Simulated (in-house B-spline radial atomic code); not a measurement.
Ionisation energies along the 43-electron series, configuration [Kr] 4d7, as differences of self-consistent energies. Dirac energy differences include first-order Breit, QED and recoil terms. NIST's values go from ground level to ground level; the uncertainty of those that are theory runs from under 0.1 % in few-electron ions to several per cent in heavy many-electron ones. Computed with a B-spline radial code for spherical atoms: Dirac-Hartree-Fock, average of the configuration, finite nuclei.

```
  ion  configuration after  ionisation energy (eV)  IE/(q+1)² (eV)  Breit and QED recoil part (eV)  tabulated value (eV)    tabulated kind  computed minus tabulated (eV)
Ho24+             [Kr] 4d6                   845.7          1.3531                        -0.30662                   842  tabulated theory                            3.7
Er25+             [Kr] 4d6                   903.3          1.3363                         -0.3417                   899  tabulated theory                            4.3
Tm26+             [Kr] 4d6                   962.8          1.3207                        -0.37903                   958  tabulated theory                            4.8
Yb27+             [Kr] 4d6                  1024.0          1.3061                        -0.41869                  1019  tabulated theory                            5.0
Lu28+             [Kr] 4d6                  1086.9          1.2924                        -0.46077                  1081  tabulated theory                            5.9
Hf29+             [Kr] 4d6                  1151.6          1.2796                        -0.50528                  1146  tabulated theory                            5.6
Ta30+             [Kr] 4d6                  1218.1          1.2675                        -0.55234                  1211  tabulated theory                            7.1
 W31+             [Kr] 4d6                  1286.3          1.2561                        -0.60199                1283.4    semi-empirical                            2.9
Re32+             [Kr] 4d6                  1356.3          1.2454                        -0.65428                  1349  tabulated theory                            7.3
Os33+             [Kr] 4d6                  1428.0          1.2353                        -0.70929                  1420  tabulated theory                            8.0
Ir34+             [Kr] 4d6                  1501.5          1.2257                        -0.76711                  1493  tabulated theory                            8.5
Pt35+             [Kr] 4d6                  1576.8          1.2166                        -0.82777                  1567  tabulated theory                            9.8
Au36+             [Kr] 4d6                  1653.8           1.208                        -0.89135                  1644  tabulated theory                            9.8
Hg37+             [Kr] 4d6                  1732.6          1.1998                         -0.9579                  1723  tabulated theory                            9.6
Tl38+             [Kr] 4d6                  1813.1          1.1921                         -1.0275                  1802  tabulated theory                           11.1
Pb39+             [Kr] 4d6                  1895.4          1.1846                         -1.1002                  1884  tabulated theory                           11.4
Bi40+             [Kr] 4d6                  1979.5          1.1776                         -1.1762                  1967  tabulated theory                           12.5
Po41+             [Kr] 4d6                  2065.4          1.1709                         -1.2554                  2052  tabulated theory                           13.4
At42+             [Kr] 4d6                  2153.0          1.1644                         -1.3379                  2139  tabulated theory                           14.0
Rn43+             [Kr] 4d6                  2242.4          1.1583                         -1.4237                  2227  tabulated theory                           15.4
Fr44+             [Kr] 4d6                  2333.6          1.1524                         -1.5131                  2317  tabulated theory                           16.6
Ra45+             [Kr] 4d6                  2426.6          1.1468                         -1.6059                  2409  tabulated theory                           17.6
```

Where a p, d or f electron is removed, the computed value is a mean over both j, so part of the spin-orbit splitting enters the gap to the tabulated one, beside averaging over terms, missing correlation and the tabulated value's own uncertainty.

Run times: 44 timed runs behind this took 0.33 to 1.8 s of wall time each (median 0.71 s), on one thread (processor not recorded).
